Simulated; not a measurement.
The fluorine ion F4+, 5 electrons, occupied as [He] 2s1.75 2p1.25 (fractional occupations, a model configuration).

Method: Dirac Kohn-Sham, AM05, spin-unpolarised, spherical densities, finite nucleus; open shells fill j = l - 1/2 first; Fermi nuclear charge, rms radius 2.8976 fm; computed with a radial shooting solver on a logarithmic mesh with Libxc functionals.

Energy parts (hartree):
total: -91.63471
kinetic: 91.59269
electron-nucleus: -201.12623
Hartree: 25.03669
exchange-correlation: -7.13786

Orbitals (lengths in bohr, moments of r in powers of bohr; <r^-3> diverges for s and p1/2):
orbital  occ.  eigenvalue (hartree)    <r^2>  <r^-3>
1s1/2       2             -28.38213  0.04191       -
2s1/2    1.75              -4.26196   0.8329       -
2p1/2    1.25              -3.62813   0.7347       -
2p3/2       0              -3.62390   0.7365   13.54

The highest occupied level is 2p1/2 at -98.726 eV. The density falls to 0.001 e/bohr^3 at r = 2.08 bohr. The electron density at the nucleus is 468.1 e/bohr^3. Summed over all electrons, <r^2> = 2.460 bohr^2, which gives a Langevin (diamagnetic) susceptibility term of -1.95 x 10^-6 cm^3/mol.

The calculation behind this took 0.04 s of wall time on one thread of Intel Xeon Platinum 8488C. The host was shared with other jobs, which can slow a run.
